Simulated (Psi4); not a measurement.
As$_{4}$, charge +1, doublet, geometry from GFN2-xTB (a state made from the parent by changing its charge; the spin is typed, not shown lowest).

Input for Psi4:
```
memory 2 GB

molecule mol {
1 2
  As   -0.914083    0.117576   -1.174412
  As    0.564481    1.369643    0.184531
  As    0.919529   -1.125340   -0.341599
  As   -0.569928   -0.361880    1.331480
}

set basis aug-cc-pvdz
set reference uks

energy('pbe')
print_variables()
```

Problem. What is the computed <S^2> (PBE/aug-cc-pVDZ (Psi4 1.11))?

Solution. 0.753

Problem. Give the number of basis functions at the level PBE/aug-cc-pVDZ.

Solution. 144

Problem. Predict the total energy from PBE/aug-cc-pVDZ.

Solution. -8941.875330 Ha

These values belong to the state on which the SCF converged, which isn't shown to be the lowest.
